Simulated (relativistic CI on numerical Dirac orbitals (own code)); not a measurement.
Level scheme of At¹²⁺

Method of calculation: Dirac-Coulomb-Breit CI, KLI orbitals optimised for each configuration, QED by a radiative potential, unscaled Slater integrals (own radial code, finite nucleus).

Configuration list (outside the closed core [Kr] 4d10 4f14): 5s²5p⁶5d⁵, 5s²5p⁶5d⁴5f, 5s²5p⁶5d⁴6s, 5s²5p⁵5d⁶, 5s²5p⁶5d⁴6p, 5s5p⁶5d⁶, 5s²5p⁶5d³6s6p, 5s²5p⁶5d³5f6s, 5s²5p⁶5d⁴7s, 5s²5p⁶5d³6s², 5s²5p⁶5d²5f6s², 5s²5p⁶5d²6s²6p, 5s²5p⁶5d²6s²7s, 5p⁶5d⁷, 5p⁵5d⁸. Double excitations out of closed p, d and f shells are left out; levels of such configurations are missing from the list, as are those of other unlisted configurations, and high levels can miss mixing partners.

The lowest level is 5s²5p⁶5d⁵ ⁶S5/2, with 46 % of that term; Hund's rules for 5s²5p⁶5d⁵ give ⁶S with J = 5/2, in agreement.

```csv
No.,Configuration,Term,J,E (eV),%,Landé g,jj configuration (%)
1,5s²5p⁶5d⁵,⁶S,5/2,0.0000,46,1.671,5d5/2 (62)
2,5s²5p⁶5d⁵,⁶S,5/2,3.3890,28,1.187,5d3/2^3 5d5/2^2 (52)
3,5s²5p⁶5d⁵,⁴G,7/2,5.5778,45,1.141,5d3/2^3 5d5/2^2 (96)
4,5s²5p⁶5d⁵,⁴D,3/2,5.7148,43,1.277,5d3/2^3 5d5/2^2 (94)
5,5s²5p⁶5d⁵,⁴G,11/2,6.0286,52,1.157,5d3/2^3 5d5/2^2 (92)
6,5s²5p⁶5d⁵,⁴G,9/2,6.5734,55,1.158,5d3/2^3 5d5/2^2 (82)
7,5s²5p⁶5d⁵,⁴D,5/2,6.6799,37,1.132,5d3/2^3 5d5/2^2 (66)
8,5s²5p⁶5d⁵,⁴P,1/2,7.0231,57,1.831,5d3/2^3 5d5/2^2 (72)
9,5s²5p⁶5d⁵,²F,7/2,8.0769,29,1.143,5d3/2^3 5d5/2^2 (81)
10,5s²5p⁶5d⁵,²D,5/2,8.7374,37,1.218,5d3/2^2 5d5/2^3 (56)
11,5s²5p⁶5d⁵,⁴D,7/2,9.6569,44,1.204,5d3/2^2 5d5/2^3 (86)
12,5s²5p⁶5d⁵,²D,3/2,9.7901,52,0.816,5d3/2^3 5d5/2^2 (57)
13,5s²5p⁶5d⁵,²I,11/2,9.9756,58,1.059,5d3/2^2 5d5/2^3 (93)
14,5s²5p⁶5d⁵,²G,9/2,10.4088,44,1.149,5d3/2^2 5d5/2^3 (82)
15,5s²5p⁶5d⁵,⁴D,1/2,10.4111,72,0.672,5d3/2^2 5d5/2^3 (92)
16,5s²5p⁶5d⁵,⁴P,3/2,10.8482,51,1.190,5d3/2^2 5d5/2^3 (90)
17,5s²5p⁶5d⁵,²I,13/2,11.0389,100,1.076,5d3/2^2 5d5/2^3 (100)
18,5s²5p⁶5d⁵,²F,5/2,11.3247,40,1.016,5d3/2^2 5d5/2^3 (85)
19,5s²5p⁶5d⁵,²H,9/2,12.4590,52,1.108,5d3/2^2 5d5/2^3 (99)
20,5s²5p⁶5d⁵,²G,7/2,12.8084,61,0.993,5d3/2^2 5d5/2^3 (98)
21,5s²5p⁶5d⁵,⁴F,5/2,12.9557,54,1.038,5d3/2^2 5d5/2^3 (89)
22,5s²5p⁶5d⁵,²D,3/2,13.6121,82,0.792,5d3/2^2 5d5/2^3 (56)
23,5s²5p⁶5d⁵,²F,7/2,14.1721,51,1.065,5d3/2^2 5d5/2^3 (79)
24,5s²5p⁶5d⁵,²S,1/2,14.2298,57,1.879,5d3/2^2 5d5/2^3 (54)
25,5s²5p⁶5d⁵,⁴P,5/2,14.4286,33,1.211,5d3/2 5d5/2^4 (79)
26,5s²5p⁶5d⁵,²G,9/2,15.4895,59,1.106,5d3/2^2 5d5/2^3 (72)
27,5s²5p⁶5d⁵,⁴F,7/2,15.9425,38,1.196,5d3/2 5d5/2^4 (94)
28,5s²5p⁶5d⁵,²H,11/2,16.4952,62,1.068,5d3/2 5d5/2^4 (97)
29,5s²5p⁶5d⁵,²D,3/2,16.7911,56,0.879,5d3/2 5d5/2^4 (80)
30,5s²5p⁶5d⁵,²D,5/2,17.7883,65,1.125,5d3/2 5d5/2^4 (72)
```

Energies count from the lowest computed level. Filled j subshells are mostly left out of the jj labels.

The mean weight of the leading LS term, summed over parents, in these 30 levels is 52 %, and that of the leading jj configuration (from the same eigenvectors) 80 %, so jj coupling describes them better and the LS labels are nominal.

At this charge energies of transitions that change n are usually good to better than 1 %, and those within a shell (Δn = 0) to a few per cent. Terms inside the open d or f shell come out 10 to 20 % too wide with unscaled integrals. Levels and lines within the n = 5 or 6 shells can be off by up to 10 % or somewhat more, and those that change n by about 2 %, since core polarisation is missing.

LS names give the leading component of a level, which can be under half, so a name can repeat, a term be missing and a line seem to break the LS rules.

Timing: the run behind this needed 1.4 s on one thread of Intel Xeon 6975P-C (Granite Rapids). The host was shared with other jobs.
